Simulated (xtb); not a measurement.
xtb input:

```bash
xtb mol.xyz --gfn 2 --sp --chrg -1 --uhf 0
```
mol.xyz:
```
6

O     -1.26086241    -0.78307349    -0.05683635
B     -0.17650904    -0.10962302    -0.00795656
O     -0.11286221     1.35319323     0.00031994
O      1.16142137    -0.70197318     0.04694635
H      0.74460991     1.66252637     0.30457658
H      1.83636129    -0.05958372    -0.18823320
```

Problem. Predict the final energy.

Solution. -14.75083 Eh (GFN2-xTB).
